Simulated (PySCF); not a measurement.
# Excited states of Rn (radon, neutral)

Ground state [Rn], ¹S. Calculation: PySCF 2.14, in aug-cc-pVDZ-PP with two added diffuse shells each of s, p, d type with ECP60MDF (7s6p5d, 50 functions); a scalar-relativistic core potential. Vertical excitation energies in eV without spin-orbit coupling; excited terms of each kind are numbered among those the solver found. Frozen: 5s2 5p6.

| term | leading excitation | EOM-EE-CCSD |
| --- | --- | --- |
| 1 3P° | 6p → s | 7.548 |
| 1 1P° | 6p → s | 7.860 |
| 1 3S | 6p → p | 8.889 |
| 1 3D | 6p → p | 9.142 |
| 1 1D | 6p → p | 9.193 |
| 1 3P | 6p → p | 9.275 |
| 1 1P | 6p → p | 9.278 |
| 1 1S | 6p → p | 9.356 |
| 2 3P° | 6p → d | 9.417 |
| 1 3F° | 6p → d | 9.622 |
| 1 1F° | 6p → d | 9.782 |
| 1 1D° | 6p → d | 9.901 |
| 1 3D° | 6p → d | 9.906 |
| 2 1P° | 6p → s | 9.933 |
| 2 3S | 6p → p | 10.285 |
| 2 3D | 6p → p | 10.353 |
| 2 1D | 6p → p | 10.368 |

The spin-orbit splitting of the hole, absent here, rivals or exceeds the spacing of these terms, so the LS terms are model states.

The solver can miss terms. Rydberg members are limited by the diffuse functions of the basis.

The PySCF run behind this took 30 s of wall time on one thread of Arm Neoverse V2. The host was shared with other jobs, which can slow a run.
